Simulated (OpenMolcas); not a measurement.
**Levels of At5+ by method**

| Property | Result |
| --- | --- |
| Program | OpenMolcas |
| Basis | ANO-RCC [11s10p9d6f4g] |
| Scalar Hamiltonian | DKH2, point nucleus |
| Active space | 2 electrons in 8 orbitals (6s 6p 7s 7p) |
| State averaging | 2S+1 = 3 even, 3 roots; 2S+1 = 1 even, 7 roots; 2S+1 = 3 odd, 3 roots; 2S+1 = 1 odd, 3 roots |
| Spin-orbit coupling | RASSI with atomic mean-field integrals over the reference wave functions, term energies averaged over their components |

Methods on the same reference wave functions:
A. CASSCF
B. SS-CASPT2, IPEA 0.25 Eh, imaginary shift 0.1 Eh (closed shells correlated: 5d)
C. MS-CASPT2, IPEA 0.25 Eh, imaginary shift 0.1 Eh (closed shells correlated: 5d)

Energies in cm⁻¹ above 6s² ¹S₀.

| Level | A | B | C |
| --- | --- | --- | --- |
| 6s² ¹S₀ | 0.0 | 0.0 | 0.0 |
| 6s 6p ³P°₀ | 89989 | 95630 | 96330 |
| 6s 6p ³P°₁ | 97464 | 101650 | 102350 |
| 6s 6p ³P°₂ | 124722 | 130370 | 131070 |
| 6s 6p ¹P°₁ | 158985 | 149550 | 150240 |
| 6p² ³P₀ | 223409 | 224400 | 225020 |
| 6p² ³P₁ | 245209 | 247470 | 248170 |

Between B and C the level of the table that moves most is 6s 6p ³P°₀, by 700 cm-1 (lowest in B, highest in C). Moves below CASPT2's spread within the term are not significant.

The lowest spin-free term lies below A's lowest term by 0.435 hartree in B, 0.438 hartree in C.

Over all roots computed the reference weight is 0.87 to 0.95 in B, 0.87 to 0.95 in C; the roots of lowest weight are the least certain, and an intruder state may touch them. Active for correlation alone: 7p 7s; no level in the range computed is led by a configuration that fills them, so any true level of that kind is missing. The ¹D term of p² mixes with s d, which this space lacks. Spin-orbit splittings of 6p shells tend to come out small when the coupling is added on scalar orbitals. Only configurations of the active space appear. The table leaves out levels that lie high or whose names do not pair safely across all columns.

° marks odd parity.

Of two timed runs behind this, the shorter took 29 s of wall time and the longer 1.8 min, on one thread of Arm Neoverse V2 (where recorded). Some hosts were shared with other jobs, which can slow a run.
